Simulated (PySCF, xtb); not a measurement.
(3S)-3-methyloxolane (C₅H₁₀O), SMILES C[C@H]1CCOC1.

GFN2-xTB in xtb at its own geometry gives an orbital gap of 10.91 eV and a dipole moment of 2.14 D.

Geometry optimised at r2SCAN-D4/def2-SVP. The values are those of a single conformer.

Question: What does B3LYP/def2-TZVP in PySCF give? (An estimate is asked for; the answer gives what the named calculation found.)

Answer: gap 7.58 eV (levels -6.81 and 0.77 eV), dipole 1.81 D.
